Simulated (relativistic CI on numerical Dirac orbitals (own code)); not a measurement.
# What each ingredient does to the levels of Og⁸¹⁺

Base calculation: Dirac-Coulomb-Breit CI, KLI orbitals optimised for each configuration, model QED (radiative potential, 1s self-energy scaled to tabulated hydrogen-like ionisation energies up to Z = 110 and extrapolated), unscaled Slater integrals.

CI space (outside the closed core [Ar] 3d10): 4s²4p⁶4d, 4s²4p⁶4f, 4s²4p⁵4d², 4s²4p⁵4d4f, 4s4p⁶4d², 4s4p⁶4d4f, 4s²4p⁶5s, 4s²4p⁶5p, 4s²4p⁵4d5s, 4p⁶4d³, 4p⁵4d⁴, 4p⁵4d³4f, 4s4p⁶4f², 4s4p⁵4f³, 4p⁶4f³. Double excitations out of closed p, d and f shells are left out; levels of such configurations are missing from the list, as are those of other unlisted configurations, and high levels can miss mixing partners. These lack a partner that the ground configuration has and come out too high: 4s²4p⁵4d5s.

Variants: (1) only the first 3 configurations; (2) non-relativistic limit. Shifts of the energy above 4s²4p⁶4d ²D3/2, in eV, for the lowest level and the first level of each name with at least 55 % of one term (blank where a level changes its place among those of its configuration and J or its character, or is not in the variant):

| Level | Base | Δ(1) | Δ(2) |
| --- | --- | --- | --- |
| 4s²4p⁶4d ²D3/2 | 0.000 | 0.000 | 0.000 |
| 4s²4p⁶4d ²D5/2 | 211.951 | +0.074 | -211.951 |
| 4s²4p⁵4d² ⁴D°1/2 | 331.223 | -2.000 | -54.682 |
| 4s²4p⁵4d² ⁴G°9/2 | 536.731 | -1.714 | -250.979 |
| 4s²4p⁵4d² ²H°11/2 | 545.461 | -1.663 |  |
| 4s²4p⁵4d² ²G°9/2 | 561.024 | -1.906 |  |
| 4s²4p⁵4d² ²P°1/2 | 595.395 | -1.836 | -294.601 |
| 4s²4p⁶4f ²F°5/2 | 625.172 | -1.949 | -225.892 |
| 4s²4p⁶4f ²F°7/2 | 664.189 | -1.878 | -264.908 |
| 4s²4p⁵4d² ⁴G°11/2 | 747.645 | -1.649 |  |
| 4s²4p⁵4d4f ⁴G5/2 | 900.995 |  | -258.975 |
| 4s²4p⁵4d4f ⁴D1/2 | 920.847 |  | -267.130 |

At this charge energies of transitions that change n are usually good to better than 1 %, and those within a shell (Δn = 0) to a few per cent.

Ionisation energy from the two ground configurations alone: base 6823.47 eV.

LS names give the leading component of a level, which can be under half, so a name can repeat, a term be missing and a line seem to break the LS rules.

Timing: 3 timed runs behind this needed 0.14 to 1.1 s of wall time each, on one thread of Arm Neoverse V1 or Intel Xeon 6975P-C (Granite Rapids). The hosts were shared with other jobs, which can slow a run.
